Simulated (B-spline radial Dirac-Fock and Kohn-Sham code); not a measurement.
## Elastic scattering of 415 eV electrons by neutral curium

Calculated with a B-spline atomic structure program, using relativistic (Dirac) partial waves in the static field of the Dirac-Fock atom with Furness-McCarthy exchange, without polarisation or absorption potentials.

Input file task.json (cfg lists n, l and occupation; rrms is the nuclear radius in fm):

```json
{"items": [{
  "Z": 96,
  "q": 0,
  "cfg": [[1, 0, 2], [2, 0, 2], [2, 1, 6], [3, 0, 2], [3, 1, 6], [3, 2, 10], [4, 0, 2], [4, 1, 6], [4, 2, 10], [4, 3, 14], [5, 0, 2], [5, 1, 6], [5, 2, 10], [5, 3, 7], [6, 0, 2], [6, 1, 6], [6, 2, 1], [7, 0, 2]],
  "A": 247,
  "rrms": 5.8153,
  "do": "elastic",
  "energies": [[415.0, 0]],
  "theta": [0, 10, 20, 30, 40, 50, 60, 70, 80, 90, 100, 110, 120, 130, 140, 150, 160, 170, 180]
}]}
```

Run with: `python xray2_run.py task.json out`

```
θ (°)  dσ/dΩ (a₀²/sr)  Sherman function
    0             225             0.000
   10            29.3            -0.003
   20            6.37             0.033
   30            2.86             0.054
   40           0.334            -0.091
   50           0.656            -0.098
   60            1.36             0.027
   70           0.727             0.121
   80          0.0326             0.551
   90           0.254            -0.339
  100           0.567            -0.212
  110           0.310            -0.237
  120          0.0261            -0.155
  130           0.127             0.273
  140           0.176             0.174
  150          0.0168             0.151
  160           0.271            -0.079
  170            1.10            -0.019
  180            1.60             0.000
```

Task: What integrated cross sections go with this distribution?

Result: The total elastic cross section is 18.8 a₀², the first transport cross section 4.40 a₀² and the second, weighted with (3/2) sin²θ, 6.35 a₀². The mean deflection is ⟨1 − cos θ⟩ = 0.234, and 9.1 % of the collisions scatter beyond 90°.

On this grid of angles the cross section has minima near 40°, 80°, 120°, 150°, from interference among the few low partial waves with large phase shifts.
